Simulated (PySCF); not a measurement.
Screening by computed properties: pick the candidate that meets the target.

Each SMILES stands for a single optimised conformer of the isolated species, non-relativistic unless stated. Electronic properties by PySCF.

Dipoles, sizes and rotational constants follow the conformer. The torsions of the flexible species, by atom-mapped SMILES:
- `[CH3:1][NH:2][SiH2:3][N:4]([SiH3:5])[C@:6]12[CH2:7][C@H:8]1[CH2:9]2`: C1–N2–Si3–N4 -175°, N2–Si3–N4–Si5 23°, Si3–N4–C6–C7 -95°
- `[CH3:1][c:2]1[cH:3][cH:4][c:5]([SH:6])[cH:7][c:8]1[SiH3:9]`: H–S6–C5–C4 180°
- `[CH2:1]=[C:2]1[CH2:3][C@@H:4]1[C:5]1([Cl:6])[CH2:7][SiH2:8][CH2:9]1`: C3–C4–C5–Cl6 -163°
- `[CH3:1][C:2](=[S:3])/[C:4]([SiH3:5])=[CH:6]\[SiH3:7]`: C1–C2–C4–Si5 -24°

Question: Wanted: dipole moment above 2 D (PBE0/pcSseg-1) and HOMO energy below -6.6 eV (PBE0/pcSseg-1), at GFN2-xTB geometries. Which candidate meets both?
A. `CN[SiH2]N([SiH3])[C@]12C[C@H]1C2`
B. `CC1=C([SiH3])C=C(S)C=C1`
C. `C=C1C[C@@H]1C1(Cl)C[SiH2]C1`
D. `CC(=S)/C([SiH3])=C\[SiH3]`

Answer: C. Computed values:
```
                         species  dipole moment  HOMO energy
         CC1=C([SiH3])C=C(S)C=C1         1.09 D     -6.28 eV
CN[SiH2]N([SiH3])[C@]12C[C@H]1C2         1.26 D     -6.68 eV
     C=C1C[C@@H]1C1(Cl)C[SiH2]C1         2.19 D     -7.67 eV
       CC(=S)/C([SiH3])=C\[SiH3]         2.50 D     -6.57 eV
```

Cost: 4 timed runs behind this (PBE0/pcSseg-1 NMR shielding; inputs of 17 to 23 atoms) took 31 s to 1.8 min of wall time each, on one thread of Arm Neoverse N1 (where recorded). Some hosts were shared with other jobs, which can slow a run.
